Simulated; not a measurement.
Total energies of C₄H₆F₂O, SMILES `F[C@@H]1CCO[C@H]1F`.

Z-matrix (Å, degrees):
```
C
C 1 1.513
C 1 1.519 2 101.3
F 1 1.383 2 110.4 3 -114.5
H 1 1.090 2 115.2 3 122.4
C 2 1.527 1 102.7 3 32.5
H 2 1.089 1 111.5 3 154.3
H 2 1.091 1 109.0 3 -85.6
F 3 1.389 1 107.3 2 82.7
O 3 1.366 1 106.4 2 -35.8
H 3 1.091 1 115.2 2 -157.7
H 6 1.092 2 112.4 1 97.4
H 6 1.091 2 112.7 1 -139.1
```

Total charge 0; spin multiplicity 1. The structure was optimised at the PBE0-D4/def2-TZVP level. Basis def2-TZVPP.

RPA on PBE orbitals: Hartree–Fock energy of these orbitals -428.79709 Eh, correlation -2.17065 Eh (frozen core).

```
functional  energy without D4 (Eh)  D4 term (kJ/mol)
    r2SCAN              -430.90952              -6.5
    B97M-V              -431.02928                 –
      PBE0              -430.66593             -21.4
   r2SCANh              -430.88788              -6.7
   r2SCAN0              -430.85715              -7.4
     BHLYP              -430.91243             -27.6
   LC-ωPBE              -430.87533                 –
   ωB97X-V              -430.99146                 –
   ωB97M-V              -430.98325                 –
    B2PLYP              -430.82282                 –
```

**Question.** Give the same for LDA (SPW92), PBE, revPBE, BLYP, B3LYP, HSE06 (plane-wave form), CAM-B3LYP, PBE-QIDH. (An estimate is asked.)

**Answer.** The program gave:
```tsv
functional	energy without D4 (Eh)	D4 term (kJ/mol)
LDA (SPW92)	-427.88301	–
PBE	-430.64637	-25.8
revPBE	-430.97619	-91.7
BLYP	-431.01141	-58.4
B3LYP	-431.12178	-41.1
HSE06 (plane-wave form)	-430.64566	-19.7
CAM-B3LYP	-430.96910	-21.2
PBE-QIDH	-430.60932	–
```

B3LYP takes the VWN-RPA correlation (the form of Gaussian; ORCA's B3LYP/G). HSE06 is the plane-wave form, built on full-range PBE exchange. The double hybrids freeze the cores in their second-order part.

LC-ωPBE has ω = 0.4 bohr⁻¹.

Wall times of runs on this molecule (13 atoms): LC-wPBE/def2-TZVPP single point, 1.4 s; PBE0-D4/def2-TZVPP single point, 1.6 s; wB97X-V/def2-TZVPP single point, 3.7 s; wB97M-V/def2-TZVPP single point, 6 s; PBE0-D4/def2-TZVP relaxation, 19 s; PBE0-D4/def2-TZVP vibrational analysis, 1.9 min. They ran on 4 threads of AMD EPYC 9R45. The hosts were shared, and the program was a development build.
